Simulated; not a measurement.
Reactions of `[SiH3]O[SiH](Br)O[SiH3]`.

Computed with an electronic-structure code on PBE0-D4/def2-TZVP structures; ΔE is electronic, products minus reactants. CCSD(T)/CBS adds triple-zeta CCSD(T) − MP2 to the extrapolated MP2 energy (def2 sets, frozen cores). This one scheme is used for every species. DFT in def2-TZVPP. For Br, Ga, Sc outer-core shells are correlated without core-valence functions, which leaves a few kJ/mol of doubt a bond. Scalar relativity is left out up to krypton. One conformer a species, not always the lowest. Close contacts that the SMILES don't draw, and that count in the energies: Br···Al 2.72 Å in `[OH][AlH][CH2]Br`.

```
                                                                                                     reaction  CCSD(T)/CBS(def2) (kJ/mol)
                       `[SiH3]O[SiH](Br)O[SiH3]` + `[OH][GaH][F]` → `[F][GaH][O][SiH3]` + `O[SiH](Br)O[SiH3]`                           2
                            `[SiH3]O[SiH](Br)O[SiH3]` + `C[O][ZnH]` → `CO[SiH](Br)O[SiH3]` + `[SiH3][O][ZnH]`                         -19
`[SiH3]O[SiH](Br)O[SiH3]` + `C[O][Sc]([Cl])[O][SiH3]` → `CO[SiH](Br)O[SiH3]` + `[SiH3][O][Sc]([Cl])[O][SiH3]`                           ?
                                  `[SiH3]O[SiH](Br)O[SiH3]` + `OC(S)S` → `OC(S)S[SiH3]` + `O[SiH](Br)O[SiH3]`                          46
                    `[SiH3]O[SiH](Br)O[SiH3]` + `O[SiH2][SiH3]` → `[SiH3]O[SiH2]Br` + `O[SiH]([SiH3])O[SiH3]`                          11
                   `[SiH3]O[SiH](Br)O[SiH3]` + `[CH3][AlH][OH]` → `[SiH3]O[SiH2]O[SiH3]` + `[OH][AlH][CH2]Br`                         166
                      `[SiH3]O[SiH](Br)O[SiH3]` + `NB(O)O[SiH3]` → `NB(O[SiH3])O[SiH3]` + `O[SiH](Br)O[SiH3]`                           ?
                            `[SiH3]O[SiH](Br)O[SiH3]` + `OC(F)(F)F` → `FC(F)(F)O[SiH3]` + `O[SiH](Br)O[SiH3]`                          21
                                    `[SiH3]O[SiH](Br)O[SiH3]` + `OBCl` → `OB([SiH3])Cl` + `O[SiH](Br)O[SiH3]`                         125
             `[SiH3]O[SiH](Br)O[SiH3]` + `[OH][Zn][O][SiH3]` → `[SiH3][O][Zn][O][SiH3]` + `O[SiH](Br)O[SiH3]`                           ?
```

Problem. Fill in the missing values. (Estimate.)

Solution. The calculation gave: `[SiH3]O[SiH](Br)O[SiH3]` + `C[O][Sc]([Cl])[O][SiH3]` → `CO[SiH](Br)O[SiH3]` + `[SiH3][O][Sc]([Cl])[O][SiH3]`: +1.6 kJ/mol; `[SiH3]O[SiH](Br)O[SiH3]` + `NB(O)O[SiH3]` → `NB(O[SiH3])O[SiH3]` + `O[SiH](Br)O[SiH3]`: +16.9 kJ/mol; `[SiH3]O[SiH](Br)O[SiH3]` + `[OH][Zn][O][SiH3]` → `[SiH3][O][Zn][O][SiH3]` + `O[SiH](Br)O[SiH3]`: -1.0 kJ/mol.

Largest T1 diagnostic: 0.017, for `C[O][ZnH]`.

Wall-clock times of runs on species here (5 to 14 atoms): PBE0-D4/def2-TZVPP single point (25 runs), 0.95 to 26 s each on 2 to 4 threads, plus one NVIDIA H100 GPU for 6 of the runs; CCSD(T)/def2-TZVPP single point (21 runs), 2 s to 6 min each on 2 to 4 threads, plus one NVIDIA H100 GPU for 9 of the runs; PBE0-D4/def2-TZVP relaxation (25 runs), 8.5 s to 4.5 min each on 2 to 4 threads, plus one NVIDIA H100 GPU for 9 of the runs; PBE0-D4/def2-TZVP vibrational analysis (20 runs), 32 s to 4.3 min each on 2 to 4 threads, plus one NVIDIA H100 GPU for 6 of the runs. They ran on various AMD EPYC, Arm Neoverse and Intel Xeon processors (where recorded). Some hosts and some GPUs were shared, and the program was a development build.
